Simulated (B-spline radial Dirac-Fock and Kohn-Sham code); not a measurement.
# Scattering functions of U⁸⁰⁺

System: uranium as U⁸⁰⁺, [Ne] 3s2.

Method: relativistic Hartree-Fock (Dirac-Fock) wave functions, averaged over the configuration. Computed with a B-spline atomic structure program. f₀ is the Fourier transform of the spherical electron density, S the Waller-Hartree incoherent function, and s = sin θ/λ. The electron scattering factor follows from the Mott-Bethe formula f_e = 0.023934 Å⁻¹·(Z − f₀)/s².

| s (Å⁻¹) | f₀ | S | f_e (Å) |
| --- | --- | --- | --- |
| 0 | 12.000 | 0.000 | – |
| 0.05 | 11.999 | 0.002 | 765.900 |
| 0.1 | 11.995 | 0.009 | 191.484 |
| 0.15 | 11.988 | 0.019 | 85.111 |
| 0.2 | 11.979 | 0.034 | 47.880 |
| 0.25 | 11.968 | 0.053 | 30.648 |
| 0.3 | 11.953 | 0.076 | 21.287 |
| 0.35 | 11.937 | 0.103 | 15.643 |
| 0.4 | 11.917 | 0.135 | 11.979 |
| 0.45 | 11.895 | 0.169 | 9.468 |
| 0.5 | 11.871 | 0.208 | 7.671 |
| 0.6 | 11.816 | 0.296 | 5.331 |
| 0.7 | 11.751 | 0.397 | 3.920 |
| 0.8 | 11.677 | 0.510 | 3.004 |
| 0.9 | 11.594 | 0.634 | 2.376 |
| 1 | 11.503 | 0.768 | 1.927 |
| 1.1 | 11.405 | 0.908 | 1.594 |
| 1.2 | 11.299 | 1.056 | 1.341 |
| 1.4 | 11.068 | 1.364 | 0.988 |
| 1.6 | 10.815 | 1.682 | 0.759 |
| 1.8 | 10.544 | 2.000 | 0.602 |
| 2 | 10.260 | 2.313 | 0.489 |
| 2.5 | 9.519 | 3.040 | 0.316 |
| 3 | 8.776 | 3.681 | 0.221 |
| 3.5 | 8.069 | 4.257 | 0.164 |
| 4 | 7.417 | 4.795 | 0.127 |
| 5 | 6.282 | 5.810 | 0.082 |
| 6 | 5.330 | 6.730 | 0.058 |

f₀ starts at the number of electrons, 12, and has fallen to half at s ≈ 5.30 Å⁻¹. The sum of ⟨r²⟩ over the electrons is 0.07070 bohr². For an ion f_e diverges as s goes to zero, because of the net charge.
